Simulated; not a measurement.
Which isomer of CGaOP gives these data?

These gas-phase data were calculated for one isomer of CGaOP at PBE0-D3(BJ)/pcseg-1 (harmonic, unscaled wavenumbers; equilibrium rotational constants with average atomic masses):

* rotational constants: 6.608, 2.295, 1.703 GHz
* all wavenumbers above 1500 cm⁻¹: 2029
* dipole moment: 2.61 D (PBE0/def2-TZVPD)

Candidates:

(1) `P#C[O][Ga]`, a singlet
(2) `O=C=[P][Ga]`, a singlet

Problem. Assign the data to one candidate and say why. Where the bands don't settle it, estimate the moments of inertia from typical bond lengths.

Solution. Candidate (2). The rotational constants decide: (1) would give 105, 1.04, 1.03 GHz.

The same quantities for all candidates:

```
     rotational constants (GHz)  wavenumbers above 1500 cm⁻¹  dipole (D)  E above the lowest, PBE0-D3(BJ)/pcseg-1 (kcal/mol)
(1)             105, 1.04, 1.03                         1743        5.45                                                14.8
(2)         6.608, 2.295, 1.703                         2029        2.61                                                 0.0
```

Programs: an electronic-structure code.

Timing: 6 timed runs behind this (inputs of 4 atoms) took 7.8 to 43 s of wall time each (median 34 s), on one thread of Arm Neoverse V1. Launch command: `dft run input.yaml --threads 1 --pin off --max-ram 2610MiB --events-out events.jsonl --progress --plain --runs-dir runs`. The hosts were shared, and the program was a development build.
